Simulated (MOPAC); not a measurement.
MOPAC input (PM6):

```
PM6 1SCF GEO-OK AUX(PRECISION=9) THREADS=1
C2H9BO3Si

C    -2.11600500 1    1.43148400 1    0.54943600 1
Si   -1.05138600 1    0.40861900 1   -0.58678500 1
C    -1.61241200 1   -1.37964800 1   -0.60301400 1
O     0.51642500 1    0.53598900 1   -0.08808300 1
B     1.59762000 1   -0.20878300 1    0.31106900 1
O     2.77899800 1    0.41058600 1    0.60641400 1
O     1.58129300 1   -1.57168000 1    0.44503200 1
H    -3.15681900 1    1.42456900 1    0.21683200 1
H    -1.77737200 1    2.46895300 1    0.57215600 1
H    -2.08501200 1    1.04383100 1    1.57027700 1
H    -1.11403700 1    0.94583200 1   -1.96715400 1
H    -1.58844300 1   -1.82300200 1    0.39630400 1
H    -1.00703400 1   -1.99227900 1   -1.27584900 1
H    -2.64445200 1   -1.44215500 1   -0.95686800 1
H     2.72367600 1    1.36295400 1    0.48834700 1
H     0.73756500 1   -1.97563400 1    0.23017200 1
```

Output:

```
 *******************************************************************************
 **                                                                           **
 **                              MOPAC v23.2.5                                **
 **                                                                           **
 *******************************************************************************
 ** MOPAC's Digital Object Identifier: https://doi.org/10.5281/zenodo.6511958 **
 **                                                                           **
 ** Please cite the open-source release paper for use of this MOPAC version:  **
 ** J. E. Moussa and J. J. P. Stewart (2026)                                  **
 ** MOPAC: An open-source semiempirical molecular orbital program             **
 ** J. Open Source Softw., 11(119), 8025, https://doi.org/10.21105/joss.08025 **
 *******************************************************************************

                              PM6 CALCULATION RESULTS

 *******************************************************************************
 *  PM6        - The PM6 Hamiltonian to be used
 *  GEO-OK     - OVERRIDE INTERATOMIC DISTANCE AND OTHER SAFETY CHECKS
 *  1SCF       - DO 1 SCF AND THEN STOP
 *  AUX        - OUTPUT AUXILIARY INFORMATION
 *******************************************************************************
PM6 1SCF GEO-OK AUX(PRECISION=9) THREADS=1
 C2H9BO3Si

   ATOM   CHEMICAL          X               Y               Z
  NUMBER   SYMBOL      (ANGSTROMS)     (ANGSTROMS)     (ANGSTROMS)

     1       C         -2.11600500  *   1.43148400  *   0.54943600  *
     2      Si         -1.05138600  *   0.40861900  *  -0.58678500  *
     3       C         -1.61241200  *  -1.37964800  *  -0.60301400  *
     4       O          0.51642500  *   0.53598900  *  -0.08808300  *
     5       B          1.59762000  *  -0.20878300  *   0.31106900  *
     6       O          2.77899800  *   0.41058600  *   0.60641400  *
     7       O          1.58129300  *  -1.57168000  *   0.44503200  *
     8       H         -3.15681900  *   1.42456900  *   0.21683200  *
     9       H         -1.77737200  *   2.46895300  *   0.57215600  *
    10       H         -2.08501200  *   1.04383100  *   1.57027700  *
    11       H         -1.11403700  *   0.94583200  *  -1.96715400  *
    12       H         -1.58844300  *  -1.82300200  *   0.39630400  *
    13       H         -1.00703400  *  -1.99227900  *  -1.27584900  *
    14       H         -2.64445200  *  -1.44215500  *  -0.95686800  *
    15       H          2.72367600  *   1.36295400  *   0.48834700  *
    16       H          0.73756500  *  -1.97563400  *   0.23017200  *

          CARTESIAN COORDINATES

    NO.       ATOM           X           Y           Z

     1         C         -2.1160      1.4315      0.5494
     2        Si         -1.0514      0.4086     -0.5868
     3         C         -1.6124     -1.3796     -0.6030
     4         O          0.5164      0.5360     -0.0881
     5         B          1.5976     -0.2088      0.3111
     6         O          2.7790      0.4106      0.6064
     7         O          1.5813     -1.5717      0.4450
     8         H         -3.1568      1.4246      0.2168
     9         H         -1.7774      2.4690      0.5722
    10         H         -2.0850      1.0438      1.5703
    11         H         -1.1140      0.9458     -1.9672
    12         H         -1.5884     -1.8230      0.3963
    13         H         -1.0070     -1.9923     -1.2758
    14         H         -2.6445     -1.4422     -0.9569
    15         H          2.7237      1.3630      0.4883
    16         H          0.7376     -1.9756      0.2302

 General Reference for PM6:
 "Optimization of Parameters for Semiempirical Methods V: Modification of NDDO Approximations
 and Application to 70 Elements", J. J. P. Stewart, J. Mol. Mod., 13, 1173-1213 (2007)
 URL: https://link.springer.com/article/10.1007/s00894-007-0233-4

           Empirical Formula: C2 H9 O3 Si B  =    16 atoms

      MOLECULAR POINT GROUP   :   C1

      RHF CALCULATION, NO. OF DOUBLY OCCUPIED LEVELS = 21

 -------------------------------------------------------------------------------
 PM6 1SCF GEO-OK AUX(PRECISION=9) THREADS=1
 C2H9BO3Si

     1SCF WAS SPECIFIED, SO BFGS WAS NOT USED
     SCF FIELD WAS ACHIEVED

                              PM6 CALCULATION
                                                       MOPAC v23.2.5 Linux

          FINAL HEAT OF FORMATION =       -275.39977 KCAL/MOL =   -1152.27262 KJ/MOL

          COSMO AREA              =        157.08 SQUARE ANGSTROMS
          COSMO VOLUME            =        151.65 CUBIC ANGSTROMS

          IONIZATION POTENTIAL    =         10.527526 EV
          HOMO LUMO ENERGIES (EV) =        -10.528  0.539
          NO. OF FILLED LEVELS    =         21
          MOLECULAR WEIGHT        =        119.9868         POINT GROUP:  C1

          MOLECULAR DIMENSIONS (Angstroms)

            Atom       Atom       Distance
            H    15    H    14     6.22688
            H     9    O     7     5.15072
            H    11    H    10     3.58052

          SCF CALCULATIONS        =          1

   ATOM   CHEMICAL          X               Y               Z
  NUMBER   SYMBOL      (ANGSTROMS)     (ANGSTROMS)     (ANGSTROMS)

     1       C         -2.11600500  *   1.43148400  *   0.54943600  *
     2      Si         -1.05138600  *   0.40861900  *  -0.58678500  *
     3       C         -1.61241200  *  -1.37964800  *  -0.60301400  *
     4       O          0.51642500  *   0.53598900  *  -0.08808300  *
     5       B          1.59762000  *  -0.20878300  *   0.31106900  *
     6       O          2.77899800  *   0.41058600  *   0.60641400  *
     7       O          1.58129300  *  -1.57168000  *   0.44503200  *
     8       H         -3.15681900  *   1.42456900  *   0.21683200  *
     9       H         -1.77737200  *   2.46895300  *   0.57215600  *
    10       H         -2.08501200  *   1.04383100  *   1.57027700  *
    11       H         -1.11403700  *   0.94583200  *  -1.96715400  *
    12       H         -1.58844300  *  -1.82300200  *   0.39630400  *
    13       H         -1.00703400  *  -1.99227900  *  -1.27584900  *
    14       H         -2.64445200  *  -1.44215500  *  -0.95686800  *
    15       H          2.72367600  *   1.36295400  *   0.48834700  *
    16       H          0.73756500  *  -1.97563400  *   0.23017200  *

                             CARTESIAN COORDINATES

   1    C       -2.116005000     1.431484000     0.549436000
   2   Si       -1.051386000     0.408619000    -0.586785000
   3    C       -1.612412000    -1.379648000    -0.603014000
   4    O        0.516425000     0.535989000    -0.088083000
   5    B        1.597620000    -0.208783000     0.311069000
   6    O        2.778998000     0.410586000     0.606414000
   7    O        1.581293000    -1.571680000     0.445032000
   8    H       -3.156819000     1.424569000     0.216832000
   9    H       -1.777372000     2.468953000     0.572156000
  10    H       -2.085012000     1.043831000     1.570277000
  11    H       -1.114037000     0.945832000    -1.967154000
  12    H       -1.588443000    -1.823002000     0.396304000
  13    H       -1.007034000    -1.992279000    -1.275849000
  14    H       -2.644452000    -1.442155000    -0.956868000
  15    H        2.723676000     1.362954000     0.488347000
  16    H        0.737565000    -1.975634000     0.230172000

           Empirical Formula: C2 H9 O3 Si B  =    16 atoms

      MOLECULAR POINT GROUP   :   C1

                  EIGENVALUES
 -30.73696 -30.14178 -29.44504 -25.35498 -24.55491 -20.79534 -19.64151 -17.16363
 -15.59478 -15.29796 -14.72101 -14.13224 -13.93757 -13.54167 -13.46375 -12.91537
 -12.77021 -12.56451 -11.95453 -10.70897 -10.52753   0.53856   0.94014   1.22604
   1.51231   1.67188   2.02288   2.53939   2.71567   3.91752   4.20752   4.23969
   4.75898   5.05323   5.26477   5.73094   5.75655   6.00795   6.02956   6.06180
   6.90011   7.14757

              NET ATOMIC CHARGES AND DIPOLE CONTRIBUTIONS

  ATOM NO.   TYPE          CHARGE      No. of ELECS.   s-Pop       p-Pop       d-Pop
    1          C          -0.691084        4.6911     1.07387     3.61722
    2         Si           0.502965        3.4970     1.09645     1.46758     0.93301
    3          C          -0.719431        4.7194     1.07993     3.63950
    4          O          -0.514296        6.5143     1.62287     4.89143
    5          B           0.628651        2.3713     0.78921     1.58214
    6          O          -0.506178        6.5062     1.72955     4.77663
    7          O          -0.519896        6.5199     1.72663     4.79327
    8          H           0.182403        0.8176     0.81760
    9          H           0.184946        0.8151     0.81505
   10          H           0.180831        0.8192     0.81917
   11          H           0.044088        0.9559     0.95591
   12          H           0.176748        0.8233     0.82325
   13          H           0.178456        0.8215     0.82154
   14          H           0.192080        0.8079     0.80792
   15          H           0.339824        0.6602     0.66018
   16          H           0.339893        0.6601     0.66011
 DIPOLE           X         Y         Z       TOTAL
 POINT-CHG.    -2.494     0.937    -1.408     3.014
 HYBRID        -0.405    -0.338     0.926     1.066
 SUM           -2.900     0.598    -0.482     3.000

          ATOMIC ORBITAL ELECTRON POPULATIONS

     Atom    s        px        py        pz      x^2-y^2     xz        z^2       yz        xy
    1  C   1.07387   1.19720   1.20695   1.21307
    2 Si   1.09645   0.34949   0.51358   0.60451   0.20243   0.16610   0.23393   0.15037   0.18017
    3  C   1.07993   1.19099   1.28083   1.16767
    4  O   1.62287   1.46986   1.70817   1.71340
    5  B   0.78921   0.56630   0.59933   0.41652
    6  O   1.72955   1.58171   1.37216   1.82276
    7  O   1.72663   1.52615   1.44055   1.82657
    8  H   0.81760
    9  H   0.81505
   10  H   0.81917
   11  H   0.95591
   12  H   0.82325
   13  H   0.82154
   14  H   0.80792
   15  H   0.66018
   16  H   0.66011

 **********************
 *                    *
 * JOB ENDED NORMALLY *
 *                    *
 **********************

 == MOPAC DONE ==
```

The geometry given is a B3LYP-D3(BJ)/def2-TZVP minimum.
